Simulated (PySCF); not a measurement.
V(CH3)3: V(III) (d2), charge 0. The structure is a PBE0-D3(BJ)/def2-TZVP geometry optimised for multiplicity 3; coordination trigonal planar, point group Cs, metal–donor distances 2.04 Å.

```
13

V     0.000    0.000    0.000
C    -1.022    1.770   -0.130
H    -0.445    2.548   -0.641
H    -1.984    1.659   -0.641
H    -1.223    2.118    0.894
C     2.038   -0.045   -0.130
H     2.339   -0.358   -1.139
H     2.448    0.956    0.049
H     2.490   -0.735    0.592
C    -0.979   -1.787   -0.130
H    -0.860   -2.204   -1.139
H    -0.608   -2.524    0.592
H    -2.052   -1.642    0.049
```

Method (PySCF 2.14, density fitting): CASSCF(2,5) with orbitals averaged over all microstates of the shell, strongly contracted NEVPT2 on the averaged canonical orbitals; basis x2c-TZVPall on the metal, x2c-SVPall elsewhere; spin-free X2C; gas phase; spin-orbit coupling by state interaction with the mean-field operator over all roots.

Question: What is the ground state?

Answer: 3A'' (S = 1, orbital degeneracy 1), orbital occupations from the lowest 0.1 1.0 0.9 0.0 0.0, by NEVPT2.

Question: List the excited states of the same spin.

Answer: By NEVPT2, the lowest six: 3A'' at 899 cm⁻¹; 3A' at 1537 cm⁻¹; 3A' at 12707 cm⁻¹ (787 nm); 3A'' at 14007 cm⁻¹ (714 nm); 3A'' at 15395 cm⁻¹ (650 nm); 3A' at 15738 cm⁻¹ (635 nm). The strongest, at 15395 cm⁻¹, has f = 1.9e-03.

Question: Which is the lowest state of another spin?

Answer: 1A' at 8810 cm⁻¹ by NEVPT2; CASSCF alone puts it at 11626 cm⁻¹ above the same ground state.

Question: Give the fitted ligand-field and repulsion parameters.

Answer: At CASSCF level (the NEVPT2 levels don't fit a ligand-field model well): orbital energies 0, 1765, 2353, 16328, 17463 cm⁻¹; B = 805 cm⁻¹; C = 3351 cm⁻¹; B over its free-ion value at the same level 0.741; the fit misses the states by 532 cm⁻¹ rms, so splittings below that are unsure; ζ = 158 cm⁻¹ (free ion 209).

Question: What magnetic behaviour follows?

Answer: The ground multiplet can be fitted only roughly by a spin Hamiltonian with S = 1, g = 1.265, 1.519, 1.970, D = 29.94 cm⁻¹, E/|D| = 0.23 (spin-orbit part alone); the lowest levels hold 97 % of the spin-free ground state. μeff is 2.75 μB at 300 K and 1.38 μB at 10 K; the spin-only value is 2.83 μB.

An active orbital has only 0.74 squared overlap with the free ion's shell, so the metal shell alone is a small active space here. NEVPT2 on the d shell alone tends to put d–d bands too high for such charged or covalently bound ions.

The job took 7.5 s on one thread of Arm Neoverse V2 (shared host), with 135 basis functions, launched as `OMP_NUM_THREADS=1 python lf_run.py task.json out`.
